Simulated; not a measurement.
Results of a calculation; reference values are marked as such.
Species: Cf. Configuration: [Rn] 5f10 7s1.75 6d0.25 (fractional occupations, a model configuration). Code: a radial shooting solver on a logarithmic mesh with Libxc functionals. Model: Dirac Kohn-Sham, PBE, spin-unpolarised, spherical densities, point nucleus; open shells are shared between the two j in proportion to 2j + 1.

X-ray form factor f0, the Fourier transform of the density (f0(0) = 98):

| sin(theta)/lambda (1/angstrom) | f0 (electrons) |
|---|---|
| 0.05 | 96.424 |
| 0.1 | 92.702 |
| 0.15 | 88.169 |
| 0.2 | 83.390 |
| 0.25 | 78.606 |
| 0.3 | 74.005 |
| 0.4 | 65.804 |
| 0.5 | 59.065 |
| 0.6 | 53.516 |
| 0.8 | 44.855 |
| 1 | 38.363 |
| 1.25 | 32.116 |
| 1.5 | 27.092 |
| 2 | 19.680 |

Run time: the calculation behind this took 0.36 s on one thread (processor not recorded).
